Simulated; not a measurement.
One change: `C=C[SiH2][NH][GeH3]` becomes `C=C[SiH2]I`.

PBE0-D4/def2-TZVP geometries, multiplicity 1. Each molecule was computed in one conformer, which needn't be the lowest.

Elements past krypton have def2 core potentials. Scalar relativity is left out up to krypton. Spin–orbit coupling is left out; it splits and shifts lone-pair levels of the heavy atoms by tenths of an eV.

```json
{"property": "HOMO–LUMO gap (PBE0/def2-TZVPP) / eV", "`C=C[SiH2][NH][GeH3]`": "6.62"}
{"property": "HOMO–LUMO gap (PBE/def2-TZVPP) / eV", "`C=C[SiH2][NH][GeH3]`": "4.31"}
{"property": "HOMO energy (B3LYP/def2-TZVPP) / eV", "`C=C[SiH2][NH][GeH3]`": "-6.97"}
{"property": "LUMO energy (PBE0/def2-TZVPP) / eV", "`C=C[SiH2][NH][GeH3]`": "-0.58"}
{"property": "HOMO–LUMO gap (ωB97M-V/def2-TZVPP) / eV", "`C=C[SiH2][NH][GeH3]`": "10.88"}
{"property": "HOMO energy (PBE/def2-TZVPP) / eV", "`C=C[SiH2][NH][GeH3]`": "-5.87"}
```

**Question.** What does the change do to each property? (Estimate.)

**Answer.** The calculation gave: 
```tsv
property	`C=C[SiH2]I`	shift
HOMO–LUMO gap (PBE0/def2-TZVPP) / eV	6.38	-0.24
HOMO–LUMO gap (PBE/def2-TZVPP) / eV	4.33	0.02
HOMO energy (B3LYP/def2-TZVPP) / eV	-7.27	-0.30
LUMO energy (PBE0/def2-TZVPP) / eV	-1.14	-0.56
HOMO–LUMO gap (ωB97M-V/def2-TZVPP) / eV	10.48	-0.40
HOMO energy (PBE/def2-TZVPP) / eV	-6.40	-0.53
```

With PBE0 the HOMO falls by 0.33 eV and the LUMO falls by 0.56 eV, so the gap narrows by about 0.23 eV. PBE moves the HOMO by -0.53 eV and ωB97M-V by -0.17 eV. The zero-point energy changes by -102.2 kJ/mol with -15 modes.

Positive LUMOs are unbound, so they and the gaps depend on the basis.

B3LYP here is the variant with VWN-RPA as its local correlation; programs differ in this.

Wall-clock times of runs on species here (9 to 14 atoms): PBE0-D4/def2-TZVPP single point (2 runs), 2.6 to 4.2 s each on 2 to 4 threads, plus one NVIDIA H100 GPU for one of the runs; PBE0-D4/def2-TZVP vibrational analysis (2 runs), 1.8 to 2.5 min each on 2 to 4 threads, plus one NVIDIA H100 GPU for one of the runs. They ran on AMD EPYC 7R13 or Arm Neoverse V1 (where recorded). Some hosts and some GPUs were shared with other jobs. The program was a development build.
